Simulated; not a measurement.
Harmonic frequencies (cm⁻¹) at PBE0-D4/def2-TZVP from the program: 134, 290, 334, 613, 795, 1123, 1174, 1190, 1464, 1486, 1492, 1819, 3012, 3086, 3094.

Question: Which molecule is it?
A. `O=[CH][GeH3]`
B. `C[O][GeH]`
C. `[CH3][Ge][OH]`
D. `[NH2][Ge][OH]`

Answer: B.

Wall-clock times of runs on species here: PBE0-D4/def2-TZVP vibrational analysis (4 runs), 29 s to 2.5 min each. They ran on 2 to 4 threads of Arm Neoverse V1 or Intel Xeon Platinum 8259CL (where recorded). Some shared hosts; development build.
